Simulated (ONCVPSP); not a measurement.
# Pseudopotential generation for Te: ONCV, PBE, scalar-relativistic.

The input file (ONCVPSP 4.0.1):

```
# ATOM AND REFERENCE CONFIGURATION
# atsym  z   nc   nv     iexc    psfile
  Te 52.00    9    2        4      upf
#
#   n    l    f
    1    0    2.00
    2    0    2.00
    2    1    6.00
    3    0    2.00
    3    1    6.00
    3    2   10.00
    4    0    2.00
    4    1    6.00
    4    2   10.00
    5    0    2.00
    5    1    2.50
#
# PSEUDOPOTENTIAL AND OPTIMIZATION
# lmax
    1
#
#   l,   rc,      ep,       ncon, nbas, qcut
    0    1.85    0.00    3    7    4.00
    1    2.10    0.00    4    8    3.70
#
# LOCAL POTENTIAL
# lloc, lpopt,  rc(5),   dvloc0
    4    3    1.20    0.00
#
# VANDERBILT-KLEINMAN-BYLANDER PROJECTORs
# l, nproj, debl
    0    2    0.90
    1    2    3.50
#
# MODEL CORE CHARGE
# icmod, fcfact, rcfact
    3    5.25    1.05
#
# LOG DERIVATIVE ANALYSIS
# epsh1, epsh2, depsh
   -3.00    5.00    0.02
#
# OUTPUT GRID
# rlmax, drl
    6.00    0.01
#
# TEST CONFIGURATIONS
# ncnf
    4
# nvcnf
#   n    l    f
    2
    5    0    2.00
    5    1    4.00
#
    2
    5    0    2.00
    5    1    3.00
#
    2
    5    0    2.00
    5    1    2.00
#
    2
    5    0    2.00
    5    1    3.50
#
```

Command:

```bash
oncvpsp.x < Te.dat > Te.out
```

The program printed (shortened: citation, most of the input echo, consistency checks and plot data are left out):

```
ONCVPSP  (Optimized Norm-Conservinng Vanderbilt PSeudopotential)
scalar-relativistic version 4.0.1

#   n    l    f        energy (Ha)
    1    0    2.00    -1.1628804E+03
    2    0    2.00    -1.7876870E+02
    2    1    6.00    -1.6052853E+02
    3    0    2.00    -3.5992453E+01
    3    1    6.00    -3.0063853E+01
    3    2   10.00    -2.1102196E+01
    4    0    2.00    -6.5590918E+00
    4    1    6.00    -4.7221013E+00
    4    2   10.00    -2.0465604E+00
    5    0    2.00    -1.0282190E+00
    5    1    2.50    -6.5773233E-01

Reference configufation results
  iterations    22
  all-electron total energy (Ha)   -6.79383429D+03

Begin loop to  construct optimized pseudo wave functions
and semi-local pseudopoentials for all angular momenta

WARNING wellstate: negative energy specified for n= 6 l=  0
WARNING scattering state with energy  0.25000000
WARNING will be used for the first projector

   Wellstate for l =  0  n =  6
     eigenvalue =   0.2500
     asymptotic potential =   0.7500
     half-point radius =  3.1207

Calculating optimized projector #   1

 for l=   0

    Fraction of norm inside rc  0.440778
    Optimizing pswf for qcut=   4.01 a_B^-1,  ecut=   8.03 Ha
    Residual kinetic energy error=  6.12D-04 Ha
 ERROR pspot:  first pseudo wave function has node,          program will stop
 ERROR pspot: try changing psp parameters for this l
```

The run stopped because the optimised pseudo-wave of the first projector has a node, so the radial equation cannot be inverted for a potential.

The run took about 0.2 s on one core of a shared server CPU.
